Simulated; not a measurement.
Species: the protactinium ion Pa54+. Configuration: [Kr] 4d1 (the NIST ground configuration). Calculated with a radial shooting solver on a logarithmic mesh with Libxc functionals: non-relativistic Kohn-Sham, TPSS, spin-polarised, spherical densities, point nucleus; open shells are filled with parallel spins first (spin-orbit coupling, left out, can overturn this in heavy ions); meta-GGA in the generalised Kohn-Sham scheme; relativity is left out, which matters for an element this heavy.

Normalised radial functions P(r) = r R(r), r in bohr:

| r | 4s up | 4d up |
|---|---|---|
| 0.0006217 | 0.0974 | 0.0000 |
| 0.0007903 | 0.1219 | 0.0000 |
| 0.001005 | 0.1519 | 0.0000 |
| 0.001277 | 0.1882 | 0.0001 |
| 0.001611 | 0.2300 | 0.0001 |
| 0.002048 | 0.2804 | 0.0002 |
| 0.002603 | 0.3378 | 0.0005 |
| 0.003309 | 0.4004 | 0.0009 |
| 0.004207 | 0.4645 | 0.0019 |
| 0.005348 | 0.5235 | 0.0038 |
| 0.006798 | 0.5666 | 0.0074 |
| 0.008642 | 0.5778 | 0.0144 |
| 0.0109 | 0.5391 | 0.0269 |
| 0.01385 | 0.4255 | 0.0506 |
| 0.01761 | 0.2188 | 0.0930 |
| 0.02239 | -0.0825 | 0.1656 |
| 0.02846 | -0.4443 | 0.2840 |
| 0.03618 | -0.7778 | 0.4635 |
| 0.046 | -0.9373 | 0.7097 |
| 0.05848 | -0.7619 | 0.9986 |
| 0.07375 | -0.2050 | 1.2458 |
| 0.09375 | 0.6225 | 1.3271 |
| 0.1192 | 1.2659 | 1.0511 |
| 0.1515 | 1.1729 | 0.3111 |
| 0.1926 | 0.1457 | -0.7602 |
| 0.2448 | -1.2785 | -1.7276 |
| 0.3113 | -2.1055 | -2.0702 |
| 0.3957 | -1.8248 | -1.6360 |
| 0.499 | -0.9798 | -0.8776 |
| 0.6344 | -0.3037 | -0.2888 |
| 0.8064 | -0.0500 | -0.0532 |
| 1.025 | -0.0038 | -0.0048 |

4s up: eigenvalue -3438.9 eV, 3 radial nodes at r = 0.0211, 0.0785, 0.197 bohr, <r> = 0.330 bohr, 90 % of the charge inside 0.464 bohr. 4d up: eigenvalue -3109.1 eV, 1 radial node at r = 0.163 bohr, <r> = 0.311 bohr, 90 % of the charge inside 0.451 bohr.

Run time: the calculation behind this took 0.17 s of wall time on one thread (processor not recorded).
